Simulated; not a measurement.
A nudged elastic band was laid between two geometries of FH + H4O3Si (10 atoms, charge 0, multiplicity 1).

These are results of an electronic-structure code, RKS r2SCAN-D4/def2-SVP, not measurements.

| Quantity | Value |
| --- | --- |
| movable images | 9 |
| climbing image | yes |
| spring | 5.0 eV/Å² |
| optimiser | quadratic models (default) |
| start path | through a guess of the saddle point |
| force threshold | 0.05 eV/Å |
| iteration limit | 60 |
| end points | relaxed |

First end point:

```xyz
10
Properties=species:S:1:pos:R:3
Si -0.393 -0.285 0.286
H -0.627 -0.358 1.740
O 1.210 0.003 -0.118
H 1.706 -0.766 -0.428
O -1.319 0.954 -0.264
H -1.043 1.390 -1.079
O -0.665 -1.744 -0.454
H -1.516 -2.169 -0.296
F 1.450 2.202 1.148
H 1.633 1.430 0.641
```

Last end point:

```xyz
10
Properties=species:S:1:pos:R:3
Si -0.492 0.112 -0.221
H 2.371 0.462 2.496
O 1.082 0.200 -0.668
H 1.652 -0.528 -0.394
O -1.367 1.158 -1.129
H -1.122 1.225 -2.059
O -0.944 -1.468 -0.308
H -1.785 -1.706 0.099
F -0.722 0.607 1.299
H 1.763 0.595 2.061
```

Problem. What changes between the two ends?

Solution. Bonds broken: Si1–H2, F9–H10. Bonds formed: Si1–F9, H2–H10. FH + H4O3Si becomes FH3O3Si + H2.

Problem. Give the energies along the band, and the barrier.

Solution. The forces met the threshold. The highest image is number 4 of 0 to 10, 1.20 eV above the first end and 2.28 eV above the last; the last end lies 1.08 eV below the first. Beside the main top the profile has a ripple of under 15 meV (maxima at images 4, 8), which may be a very shallow well or noise. Neighbouring images differ by up to 1.6 eV, so the band resolves the path poorly. A vibrational analysis at the climbing image gives one clearly imaginary mode, 865i cm⁻¹: a first-order saddle point. The orbitals stay closed-shell, which can raise the energy where a bond breaks towards radicals; this wasn't checked here.

| image | path coordinate (Å) | energy (eV) | Si1–H2 (Å) | F9–H10 (Å) | Si1–F9 (Å) |
| --- | --- | --- | --- | --- | --- |
| 0 | 0.00 | 0.00 | 1.47 | 0.94 | 3.21 |
| 1 | 0.93 | 0.06 | 1.47 | 0.94 | 3.00 |
| 2 | 1.86 | 0.34 | 1.48 | 0.93 | 3.02 |
| 3 | 2.79 | 0.50 | 1.50 | 0.94 | 2.62 |
| 4 | 3.72 | 1.20 | 1.68 | 1.18 | 1.88 |
| 5 | 4.98 | -0.42 | 2.59 | 1.90 | 1.62 |
| 6 | 6.24 | -1.01 | 3.47 | 2.23 | 1.62 |
| 7 | 7.50 | -1.08 | 4.08 | 2.47 | 1.62 |
| 8 | 8.76 | -1.07 | 4.05 | 2.46 | 1.62 |
| 9 | 10.03 | -1.07 | 3.88 | 2.46 | 1.62 |
| 10 | 11.29 | -1.08 | 3.96 | 2.60 | 1.62 |

Problem. What is the geometry of the highest image?

Solution. 
```xyz
10
Properties=species:S:1:pos:R:3
Si 0.167 0.172 0.070
H -0.105 -0.051 1.717
O 1.660 -0.143 -0.554
H 1.674 -1.009 -0.983
O -0.882 1.266 -0.592
H -1.496 0.842 -1.205
O -0.544 -1.326 -0.236
H -1.378 -1.518 0.209
F 0.933 1.605 1.025
H 0.407 0.820 1.725
```

The run took 5.4 min on 4 threads of Intel(R) Xeon(R) Platinum 8259CL CPU @ 2.50GHz (Skylake/Cascade Lake), on a shared host, peak memory 0.19 GiB.
